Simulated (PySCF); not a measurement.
Symmetry of computed structures. Theory: PBE0/pcSseg-1 in PySCF (dipole) on a GFN2-xTB geometry, gas phase. The symmetry is that of the one conformer found, every atom within 0.08 Å of its image; none is proved a minimum here.

(1) Point group, rotor type and polarity of `[CH3:1][CH2:2][O:3]/[C:4]([SiH3:5])=[CH:6]\[CH2:7][F:8]` with C1–C2–O3–C4 177°, C2–O3–C4–Si5 -13°, C4–C6–C7–F8 -153°?

(2) What symmetry has `[Cl:1][c:2]1[cH:3][cH:4][p:5][c:6]([CH:7]2[CH2:8][CH2:9]2)[cH:10]1` with P5–C6–C7–C8 -34°?

(3) What symmetry has tert-butylbenzene (`CC(C)(C)c1ccccc1`)?

(4) Point group, rotor type and polarity of `[CH3:1][n:2]1[cH:3][cH:4][c:5]([S:6][CH2:7][F:8])[n:9]1` with C4–C5–S6–C7 -169°, C5–S6–C7–F8 85°?

## Answers

(1) C1; asymmetric top; symmetry number 1; this conformer is chiral (no improper operation); dipole 3.11 D.

(2) Cs; asymmetric top; symmetry number 1; 2 operations, which sort the 18 atoms into 15 sets; dipole 1.00 D, in the ab plane, which is the mirror; heavy atoms equivalent by symmetry: C8/C9.

(3) Cs; asymmetric top; symmetry number 1; 2 operations, which sort the 24 atoms into 19 sets; dipole 0.42 D, in the ab plane, which is the mirror; A, B, C = 2586, 963.1, 829.1 MHz.

(4) C1; asymmetric top; symmetry number 1; this conformer is chiral (no improper operation); dipole 3.67 D.

Cost: 4 timed runs behind this (PBE0/pcSseg-1 NMR shielding; inputs of 16 to 24 atoms) needed 39 s to 1.7 min of wall time each, on one thread of Arm Neoverse N1 or Arm Neoverse V1 (where recorded). Some hosts were shared, so the times are rough.
